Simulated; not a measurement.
A geometry relaxed with PBE0-D4/def2-TZVP, charge 0, multiplicity 1:

```xyz
11

F     -1.9940     1.4082     0.8862
H      0.2320    -1.4932    -1.6106
H      2.9261    -0.9983     0.7932
Si     1.8326     0.0044     0.6878
Si    -0.0818    -0.9502    -0.2576
Si    -1.7550     0.6657    -0.5195
H     -1.3411     1.6954    -1.5090
H     -0.5776    -2.0673     0.5934
H      1.5173     0.5221     2.0448
H     -3.0536     0.0805    -0.9447
H      2.2951     1.1327    -0.1640
```

**Question.** Write the SMILES of this molecule.

**Answer.** `F[SiH2][SiH2][SiH3]`
